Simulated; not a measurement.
Program: an electronic-structure code. Geometries: PBE0-D4/def2-TZVP. ΔE: electronic, gas phase. CCSD(T)/CBS is the MP2 limit (def2-TZVPP, def2-QZVPP) plus CCSD(T) − MP2 in def2-TZVPP, frozen cores. DFT in def2-TZVPP. For Ga outer-core shells are correlated without core-valence functions, which leaves a few kJ/mol of doubt a bond. Scalar relativity is left out up to krypton. One conformer a species, not always the lowest.

`S[Si@H]1O[C@@H]1Cl` + `O=[C](O)[GaH2]` → `O[Si@@H]1O[C@@H]1Cl` + `O=[C](S)[GaH2]`  (redistribution)

```json
{"level": "PBE-D4", "ΔE (kJ/mol)": "-7.4", "difference from CCSD(T)/CBS": "10.0"}
{"level": "revPBE-D4", "ΔE (kJ/mol)": "-9.6", "difference from CCSD(T)/CBS": "7.8"}
{"level": "r2SCAN-D4", "ΔE (kJ/mol)": "-13.4", "difference from CCSD(T)/CBS": "4.0"}
{"level": "B97M-V", "ΔE (kJ/mol)": "-14.1", "difference from CCSD(T)/CBS": "3.3"}
{"level": "r2SCANh-D4", "ΔE (kJ/mol)": "-12.1", "difference from CCSD(T)/CBS": "5.3"}
{"level": "B2PLYP", "ΔE (kJ/mol)": "-15.3", "difference from CCSD(T)/CBS": "2.1"}
{"level": "PBE-QIDH", "ΔE (kJ/mol)": "-6.8", "difference from CCSD(T)/CBS": "10.6"}
{"level": "r2SCAN", "ΔE (kJ/mol)": "-13.2", "difference from CCSD(T)/CBS": "4.2"}
{"level": "MP2/def2-SVP", "ΔE (kJ/mol)": "7.4", "difference from CCSD(T)/CBS": "24.8"}
{"level": "HF/def2-TZVPP", "ΔE (kJ/mol)": "-7.9", "difference from CCSD(T)/CBS": "9.5"}
{"level": "CCSD(T)/CBS", "ΔE (kJ/mol)": "-17.4", "difference from CCSD(T)/CBS": "0"}
```

Largest T1 diagnostic among the species: 0.017.

Leaving LDA and LC-ωPBE aside and taking each functional with its dispersion term where it has one, the values, not all of them listed here, spread over 15.1 kJ/mol, from BLYP-D4 to PBE0-D4. At CCSD(T), def2-SVP lies +26.8 kJ/mol from the extrapolated value and def2-TZVPP +4.0 kJ/mol. In def2-TZVPP, CCSD(T) changes the Hartree–Fock value by −5.6 kJ/mol (the triples alone add −1.5 kJ/mol) and MP2 changes it by −7.5 kJ/mol.

CCSD(T)/CBS has its own doubt, a few kJ/mol and more with outer-core shells, so smaller differences from it don't rank the levels.

Wall-clock times of runs on species here (7 to 8 atoms): BLYP-D4/def2-TZVPP single point (4 runs), 0.85 to 3.9 s each; PBE-D4/def2-TZVPP single point (4 runs), 1 to 4.1 s each; CCSD(T)/def2-SVP single point (4 runs), 2.3 to 7 s each; r2SCANh-D4/def2-TZVPP single point (4 runs), 2 to 8.5 s each; PBE0-D4/def2-TZVP relaxation (4 runs), 15 s to 2 min each; PBE0-D4/def2-TZVP vibrational analysis (4 runs), 40 s to 3.1 min each. They ran on 2 to 4 threads of various Arm Neoverse and Intel Xeon processors (where recorded). Some hosts were shared with other jobs. The program was a development build.
